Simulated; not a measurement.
`FCCBS` + `C=CC[SiH3]` → `[SiH3]CBS` + `C=CCCF`  (formal exchange of groups at a B–C bond)

Computed with an electronic-structure code on PBE0-D4/def2-TZVP structures; ΔE is electronic, products minus reactants. CCSD(T)/CBS adds triple-zeta CCSD(T) − MP2 to the extrapolated MP2 energy (def2 sets, frozen cores). Functionals use def2-TZVPP. B3LYP here is the variant with VWN-RPA as its local correlation; programs differ in this. One conformer a species, not always the lowest.

```csv
level,ΔE (kcal/mol)
PBE0-D4,-4.6
B3LYP-D4,-4.3
ωB97X-V,-4.6
ωB97M-V,-4.7
B2PLYP,-4.4
B3LYP,-4.1
SCS-MP2/def2-TZVPP,-4.8
HF/CBS(def2),-4.5
```

Problem. What does CCSD(T)/CBS give? (Best estimate.)

Solution. The calculation gave: -4.9 kcal/mol. The listed levels differ from it by 0.3, 0.6, 0.3, 0.2, 0.5, 0.8, 0.1, 0.4 kcal/mol.

Largest T1 diagnostic among the species: 0.013.

CCSD(T)/CBS has its own doubt, a few kJ/mol and more with outer-core shells, so smaller differences from it don't rank the levels.

Wall-clock times of runs on species here: PBE0-D4/def2-TZVP vibrational analysis (3 runs), 1.9 to 3.5 min each. They ran on 2 to 4 threads of Arm Neoverse N1 or Arm Neoverse V1 (where recorded). Some shared hosts; development build.
